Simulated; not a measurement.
Ac2+, configuration [Rn] 5f0.5 7s0.5 (fractional occupations, a model configuration).

Method: Dirac Kohn-Sham, PBE, spin-unpolarised, spherical densities, finite nucleus; open shells fill j = l - 1/2 first; Fermi nuclear charge, rms radius 5.6697 fm; computed with a radial shooting solver on a logarithmic mesh with Libxc functionals.

Energy parts (Ry):
part                        energy
total                  -51545.6155
kinetic                 62002.1348
electron-nucleus      -131947.8617
Hartree                 19300.3370
exchange-correlation     -900.2255

Orbitals (lengths in bohr, moments of r in powers of bohr; r(max) is where P^2 peaks):
1s1/2: occ. 2; eigenvalue (Ry) -7847.335; r(max) 0.008617; <1/r> 115.6
2s1/2: occ. 2; eigenvalue (Ry) -1447.948; r(max) 0.05105; <1/r> 29.03
2p1/2: occ. 2; eigenvalue (Ry) -1395.852; r(max) 0.03672; <1/r> 29.00
2p3/2: occ. 4; eigenvalue (Ry) -1157.019; r(max) 0.04527; <1/r> 21.93
3s1/2: occ. 2; eigenvalue (Ry) -361.6174; r(max) 0.1439; <1/r> 10.60
3p1/2: occ. 2; eigenvalue (Ry) -337.7028; r(max) 0.1334; <1/r> 10.51
3p3/2: occ. 4; eigenvalue (Ry) -283.1701; r(max) 0.1504; <1/r> 8.649
3d3/2: occ. 4; eigenvalue (Ry) -244.4119; r(max) 0.1160; <1/r> 8.552
3d5/2: occ. 6; eigenvalue (Ry) -233.1590; r(max) 0.1206; <1/r> 8.163
4s1/2: occ. 2; eigenvalue (Ry) -90.44359; r(max) 0.3210; <1/r> 4.534
4p1/2: occ. 2; eigenvalue (Ry) -79.73327; r(max) 0.3172; <1/r> 4.426
4p3/2: occ. 4; eigenvalue (Ry) -65.76543; r(max) 0.3507; <1/r> 3.785
4d3/2: occ. 4; eigenvalue (Ry) -48.45896; r(max) 0.3393; <1/r> 3.600
4d5/2: occ. 6; eigenvalue (Ry) -45.86886; r(max) 0.3491; <1/r> 3.464
4f5/2: occ. 6; eigenvalue (Ry) -23.19177; r(max) 0.3000; <1/r> 3.180
4f7/2: occ. 8; eigenvalue (Ry) -22.53946; r(max) 0.3043; <1/r> 3.129
5s1/2: occ. 2; eigenvalue (Ry) -20.02418; r(max) 0.6754; <1/r> 1.980
5p1/2: occ. 2; eigenvalue (Ry) -15.98796; r(max) 0.6979; <1/r> 1.867
5p3/2: occ. 4; eigenvalue (Ry) -12.85831; r(max) 0.7700; <1/r> 1.632
5d3/2: occ. 4; eigenvalue (Ry) -6.96015; r(max) 0.8443; <1/r> 1.401
5d5/2: occ. 6; eigenvalue (Ry) -6.50803; r(max) 0.8689; <1/r> 1.351
6s1/2: occ. 2; eigenvalue (Ry) -3.83180; r(max) 1.470; <1/r> 0.8212
6p1/2: occ. 2; eigenvalue (Ry) -2.71897; r(max) 1.619; <1/r> 0.7219
6p3/2: occ. 4; eigenvalue (Ry) -2.22791; r(max) 1.813; <1/r> 0.6306
7s1/2: occ. 0.5; eigenvalue (Ry) -1.02104; r(max) 3.469; <1/r> 0.3344
5f5/2: occ. 0.5; eigenvalue (Ry) -0.85846; r(max) 1.258; <1/r> 0.7351
5f7/2: occ. 0; eigenvalue (Ry) -0.82558; r(max) 1.289; <1/r> 0.7133

The highest occupied level is 5f5/2 at -11.680 eV. The electron density at the nucleus is 4.846e+06 e/bohr^3.

Time and hardware: the run behind this took 0.26 s of wall time on one thread (processor not recorded).
